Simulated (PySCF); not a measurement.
Several orderings of computed values.

Each SMILES stands for a single optimised conformer of the isolated species, non-relativistic unless stated; the electronic structure was computed with PySCF and density fitting.

Dipoles, sizes and rotational constants follow the conformer. The torsions of the flexible species, by atom-mapped SMILES:
- `[CH3:1][CH2:2][C@@H:3]1[CH2:4][O:5][C@H:6]1[CH:7][F:8]`: C1–C2–C3–C4 172°, O5–C6–C7–F8 -136°
- `[CH2:1][CH2:2][C@@H:3]1[CH2:4][O:5][C@@H:6]1[CH2:7][F:8]`: C1–C2–C3–C4 -80°, O5–C6–C7–F8 180°
- `[CH2:1]=[CH:2][C@H:3]([F:4])[CH:5][O:6][CH2:7][CH3:8]`: C1–C2–C3–F4 156°, C2–C3–C5–O6 -145°, C3–C5–O6–C7 -155°, C5–O6–C7–C8 77°
- `[CH3:1][O:2]/[C:3]([CH3:4])=[CH:5]/[CH:6][CH2:7][F:8]`: C1–O2–C3–C4 -179°, C3–C5–C6–C7 180°, C5–C6–C7–F8 4°
- `[CH2:1][C:2](=[CH2:3])[CH2:4][SiH3:5]`: C1–C2–C4–Si5 90°
- `[CH3:1][N:2][c:3]1[cH:4][cH:5][c:6]([NH2:7])[cH:8][cH:9]1`: C1–N2–C3–C4 0°, H–N7–C6–C5 166°, H–N7–C6–C5 17°
- `[CH2:1][NH:2][c:3]1[cH:4][cH:5][c:6]([NH2:7])[cH:8][cH:9]1`: C1–N2–C3–C4 0°, H–N7–C6–C5 -24°, H–N7–C6–C5 -159°

The conformers of `F[C@@H]1CCC[CH]OC1` [doublet state] and `[CH2][C@@H]1CC[C@H](F)OC1` [doublet state] aren't listed.

(1) Rank by smallest rotational constant, highest first (GFN2-xTB).
A. `[CH2]C(=C)C[SiH3]` [radical]
B. `F[CH][C@H]1[C@H](CC)CO1` [radical]
C. `[CH]([C@H](C=C)F)OCC` [radical]
D. `[CH2]C[C@@H]1CO[C@@H]1CF` [radical]
E. `CO/C(C)=C/[CH]CF` [radical]

(2) Rank by isotropic g value, lowest first (unrestricted B3LYP/pcH-1, mean-field spin–orbit at GFN2-xTB geometries).
A. `C(C)[C@H]1[C@@H](OC1)[CH]F` [radical]
B. `C=C[C@H](F)[CH]OCC` [radical]
C. `C[N]c1ccc(N)cc1` [radical]
D. `[CH2]Nc1ccc(N)cc1` [radical]
E. `C1CC[C@H](CO[CH]1)F` [radical]
F. `[CH2][C@@H]1CC[C@H](F)OC1` [radical]
G. `[CH2]C(=C)C[SiH3]` [radical]

Answers

(1) A (2.085 GHz), D (1.113 GHz), B (1.057 GHz), C (0.883 GHz), E (0.821 GHz).

(2) F (2.00251), G (2.00261), D (2.00276), B (2.00306), E (2.00320), A (2.00348), C (2.00359).

Time and hardware: 9 timed runs behind this (inputs of 14 to 18 atoms) took 31 s to 1.7 min of wall time each (median 83 s), on one thread of various AMD EPYC and Arm Neoverse processors. The hosts were shared with other jobs, which can slow a run.
